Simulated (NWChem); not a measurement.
System: CH7BO; SMILES of its parts B.CO

```xyz
10

B     -0.2529     1.4044    -0.0005
H     -0.8804     1.3462    -1.0519
H     -0.9459     1.4122     1.0021
H      0.6656     2.2067    -0.0014
C     -0.2721    -1.2030    -0.0037
O      0.5362    -0.0336     0.0871
H     -0.8357    -1.2151    -0.9488
H     -0.9762    -1.1566     0.8348
H      0.3631    -2.0948     0.0901
H      1.2175    -0.0331    -0.5972
```
Atoms are numbered in this order, from 1.

Computed with NWChem. Geometry: optimised at PBE0/def2-SVP. Total energies of different functionals are on different scales.

```csv
level,energy (Ha),highest occupied level (eV),orbital gap (eV),dipole (D)
B3LYP/def2-SVP,-142.2570,-7.52,7.75,4.96
PBE/def2-SVP,-142.0502,-6.30,5.87,4.92
revPBE/def2-SVP,-142.1968,-6.28,5.94,4.92
RPBE/def2-SVP,-142.2445,-6.30,5.89,4.91
BHandHLYP/def2-SVP,-142.1656,-9.13,10.54,5.01
TPSSh/def2-SVP,-142.2680,-7.11,7.36,4.99
B97-2/def2-SVP,-142.2008,-7.50,8.09,4.97
BLYP/def2-SVP,-142.1733,-6.20,5.78,4.90
```
